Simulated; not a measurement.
```yaml
crystal:
  periodic: [false, false, false]
  atoms:
    - {symbol: C, position_ang: [-0.122333, 1.358399, -0.362157]}
    - {symbol: N, position_ang: [-0.726885, 0.216460, 0.223315]}
    - {symbol: Si, position_ang: [0.073391, -1.298563, 0.391979]}
    - {symbol: F, position_ang: [-0.905884, -2.310355, 1.134523]}
    - {symbol: H, position_ang: [-0.651436, 2.275599, -0.086694]}
    - {symbol: H, position_ang: [0.949642, 1.477039, -0.146803]}
    - {symbol: H, position_ang: [-0.201060, 1.267949, -1.458668]}
    - {symbol: H, position_ang: [1.291752, -1.159167, 1.230414]}
    - {symbol: H, position_ang: [0.381214, -1.873461, -0.943010]}
basis:
  gaussian: {orbitals: def2-mTZVPP, final_grid: {core_spheres: 20, valence_spheres: 16, degree: 47}}
magnetization: {spin_polarized: true, initial_magnetization: 1}
hamiltonian: {xc: {name: PBEsol}, dispersion: d4}
```

```sh
$ dft run in.yaml --threads 4 --pin off --events-out ev --progress --plain --max-ram 10444MiB
```

Output, abridged:

```
Functional definition: PBEsol
1024 factors; their error is unknown
mean field evaluation 1: about -13149.7804 eV, gradient 5.3e1 eV
mean field evaluation 2: about -13048.5675 eV, gradient 1.2e2 eV
mean field evaluation 4: about -13161.5113 eV, gradient 1.3e1 eV
mean field evaluation 8: about -13162.0499 eV, gradient 2.7e-1 eV
mean field evaluation 16: about -13162.0303 eV, gradient 1.2e-3 eV
mean field -13162.03033329 eV, -483.6956932038 hartree, gradient 5.3e-5 eV, S^2 0.752755; 1 other end points of the search recorded, 0 dependent functions left out
reference -13162.03036972 eV, -483.6956945427 hartree; 21, 20 occupied and 98, 99 virtual orbitals, 1024 factors
Total energy: -13162.07793447 eV, -483.6974425149 hartree
```

Hardware: 4 threads of an Arm Neoverse V2 on a shared host. Wall time 2 s, peak host memory 0.2 GiB.
